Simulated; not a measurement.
Results of a calculation; reference values are marked as such.
Species: Md XCVIII. Configuration: [He] 2s2.

Code: a radial shooting solver on a logarithmic mesh with Libxc functionals. Model: scalar-relativistic Kohn-Sham, BLYP, spin-polarised, spherical densities, finite nucleus; Fermi nuclear charge, rms radius 5.89 fm (estimated from 0.836 A^(1/3) + 0.57 fm).

Energy parts (hartree):
part                       energy
total                 -15100.6656
kinetic                21642.0249
electron-nucleus      -36942.8032
Hartree                  311.6251
exchange-correlation    -111.5123

Orbitals (lengths in bohr, moments of r in powers of bohr; <r^-3> diverges for s and p1/2; r(max) is where P^2 peaks):
| orbital | occ. | eigenvalue (hartree) | <1/r> | <r> | r(max) | <r^-3> |
|---|---|---|---|---|---|---|
| 1s | 2 | -5904.149 | 147.1 | 0.01177 | 0.006765 | - |
| 2s | 2 | -1505.165 | 35.96 | 0.04797 | 0.04070 | - |
| 2p | 0 | -1300.329 | 28.35 | 0.04541 | 0.03543 | 78640 |
| 3s | 0 | -634.2983 | 14.32 | 0.1161 | 0.1097 | - |

The highest occupied level is 2s at -40958 eV. The density falls to 0.001 e/bohr^3 at r = 0.20 bohr. The electron density at the nucleus is 1.45e+07 e/bohr^3 (large components only). For comparison, the ionisation energy in NIST's Atomic Spectra Database is 41000 eV (theoretical). In exact Kohn-Sham theory the highest level is minus the ionisation energy, but local and semilocal functionals leave it too shallow, through self-interaction and a potential that decays too fast; potentials with the right tail come closer.

Beside tabulated values, note that scalar-relativistic runs lack spin-orbit coupling.

Run time: the calculation behind this took 0.08 s on one thread (processor not recorded).
